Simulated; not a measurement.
Ideal-gas functions of CH5BGe, SMILES `[BH]1[CH2][GeH2]1` at 600 K and 1 bar, from a frequency run at PBE0-D4/def2-TZVP.

Molar mass 100.47 g/mol, point group C1 (symmetry number 1), electronic degeneracy 1, moments of inertia 22.484, 87.264, 102.868 u Å². Harmonic wavenumbers (cm⁻¹, unscaled): 222, 401, 465, 549, 588, 661, 730, 819, 866, 895, 975, 1220, 1447, 2120, 2162, 2701, 3112, 3178.

Use S(trans) = R[1.5 ln M + 2.5 ln T − 1.1517]; rotational temperatures θ = 24.2544 K / I; S(rot) = R[ln(√π/σ · √(T³/θAθBθC)) + 1.5]; for each mode x = 1.438777 ν̃/T, S = R[x/(eˣ − 1) − ln(1 − e⁻ˣ)] and H = RT x/(eˣ − 1); 1 cm⁻¹ = 0.0119627 kJ/mol; R = 8.31446 J/(mol·K).

Q: By hand: the entropy, in J/(mol·K).

A: Translation 180.9. Rotation: θ = 1.0787, 0.2779, 0.2358 K, giving 108.0. Vibration, mode by mode: 13.65, 8.95, 7.83, 6.60, 6.11, 5.30, 4.65, 3.92, 3.59, 3.40, 2.92, 1.84, 1.19, 0.32, 0.29, 0.10, 0.04, 0.04, in all 70.7. Electronic 0.0. Sum 359.6 J/(mol·K).

Q: By hand: H − E and G − E in kJ/mol, counted from the electronic energy.

A: Zero-point energy ½ × 23111 × 0.0119627 = 138.2; thermal vibration 25.5; translation, rotation and pV give 4 RT = 20.0. H − E = 183.7 kJ/mol, and G − E = 183.7 − 600 × 359.6/1000 = -32.1 kJ/mol.

Vibration gives 20 % of the entropy. The sum counts one conformer and one mirror image; others add a mixing term.

Wall-clock times of runs on this molecule (8 atoms): PBE0-D4/def2-TZVP relaxation, 32 s; PBE0-D4/def2-TZVP vibrational analysis, 88 s. They ran on 2 threads of Arm Neoverse V1. The hosts were shared, so the times are rough. The program was a development build.
